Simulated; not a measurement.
Hs10+, configuration [Rn] 5f12.

All-electron calculation, Dirac Kohn-Sham, PBEsol, spin-unpolarised, spherical densities, finite nucleus; open shells fill j = l - 1/2 first; Fermi nuclear charge, rms radius 5.97 fm (estimated from 0.836 A^(1/3) + 0.57 fm). Program: a radial shooting solver on a logarithmic mesh with Libxc functionals.

Energy parts (hartree):
part                        energy
total                  -42825.2619
kinetic                 58798.1511
electron-nucleus      -115876.2556
Hartree                 14889.6181
exchange-correlation     -636.7756

Orbitals (lengths in bohr, moments of r in powers of bohr):
| orbital | occ. | eigenvalue (hartree) | <r> | <r^2> |
|---|---|---|---|---|
| 1s1/2 | 2 | -6379.000 | 0.01052 | 0.0001602 |
| 2s1/2 | 2 | -1277.934 | 0.04320 | 0.002290 |
| 2p1/2 | 2 | -1243.169 | 0.03387 | 0.001498 |
| 2p3/2 | 4 | -918.7820 | 0.04655 | 0.002647 |
| 3s1/2 | 2 | -342.9799 | 0.1139 | 0.01504 |
| 3p1/2 | 2 | -326.1573 | 0.1056 | 0.01320 |
| 3p3/2 | 4 | -248.3933 | 0.1282 | 0.01917 |
| 3d3/2 | 4 | -221.9560 | 0.1095 | 0.01409 |
| 3d5/2 | 6 | -208.0570 | 0.1158 | 0.01562 |
| 4s1/2 | 2 | -99.92286 | 0.2447 | 0.06782 |
| 4p1/2 | 2 | -91.80284 | 0.2404 | 0.06607 |
| 4p3/2 | 4 | -69.96753 | 0.2822 | 0.09054 |
| 4d3/2 | 4 | -57.26324 | 0.2741 | 0.08654 |
| 4d5/2 | 6 | -53.60024 | 0.2855 | 0.09364 |
| 4f5/2 | 6 | -36.88844 | 0.2653 | 0.08139 |
| 4f7/2 | 8 | -35.82708 | 0.2707 | 0.08454 |
| 5s1/2 | 2 | -29.13411 | 0.4873 | 0.2658 |
| 5p1/2 | 2 | -25.58243 | 0.4968 | 0.2775 |
| 5p3/2 | 4 | -19.47865 | 0.5798 | 0.3773 |
| 5d3/2 | 4 | -14.27588 | 0.6173 | 0.4317 |
| 5d5/2 | 6 | -13.38414 | 0.6427 | 0.4676 |
| 6s1/2 | 2 | -9.26610 | 0.9888 | 1.085 |
| 6p1/2 | 2 | -7.99207 | 1.049 | 1.225 |
| 5f5/2 | 6 | -7.31020 | 0.7555 | 0.6605 |
| 5f7/2 | 6 | -7.12949 | 0.7711 | 0.6878 |
| 6p3/2 | 4 | -6.61968 | 1.223 | 1.660 |
| 6d3/2 | 0 | -4.96192 | 1.416 | 2.231 |
| 6d5/2 | 0 | -4.79281 | 1.465 | 2.387 |
| 7s1/2 | 0 | -4.28898 | 1.872 | 3.870 |

The highest occupied level is 6p3/2 at -180.13 eV. Summed over all electrons, <r^2> = 29.48 bohr^2, which gives a Langevin (diamagnetic) susceptibility term of -23.3 x 10^-6 cm^3/mol. The electron density at the nucleus is 2.456e+07 e/bohr^3.

Time and hardware: the run behind this took 0.17 s of wall time on one thread (processor not recorded).
